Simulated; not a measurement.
Reactions of CH3F3GeO, SMILES `FC(F)(F)[O][GeH3]`.

Isolated molecules relaxed with PBE0-D4/def2-TZVP; ΔE leaves out vibrations. CCSD(T)/CBS adds triple-zeta CCSD(T) − MP2 to the extrapolated MP2 energy (def2 sets, frozen cores). This one scheme is used for every species. def2 core potentials past Kr. For Ge, Te outer-core shells are correlated without core-valence functions, which leaves a few kJ/mol of doubt a bond. Scalar relativity is left out up to krypton. Each species was taken in one conformer, which may not be the lowest.

**Question.** Order these by ΔE at CCSD(T)/CBS, lowest first. (Estimate.)
A. `FC(F)(F)[O][GeH3]` + `NB(O)F` → `NB(F)[O][GeH3]` + `OC(F)(F)F`
B. `FC(F)(F)[O][GeH3]` + `C=N` → `C=[N][GeH3]` + `OC(F)(F)F`
C. `FC(F)(F)[O][GeH3]` + `OC[TeH]` → `OC[Te][GeH3]` + `OC(F)(F)F`
D. `FC(F)(F)[O][GeH3]` + `N[SiH](O)O` → `O[SiH](O)[NH][GeH3]` + `OC(F)(F)F`

**Answer.** C (-32.6 kJ/mol), A (-2.5 kJ/mol), D (+22.2 kJ/mol), B (+35.5 kJ/mol).

Largest T1 diagnostic: 0.013, for `C=[N][GeH3]`.

Wall times of runs on species here: PBE0-D4/def2-TZVP vibrational analysis (7 runs), 11 s to 3.1 min each. They ran on 2 to 4 threads of various AMD EPYC, Arm Neoverse and Intel Xeon processors (where recorded). Some shared hosts; development build.
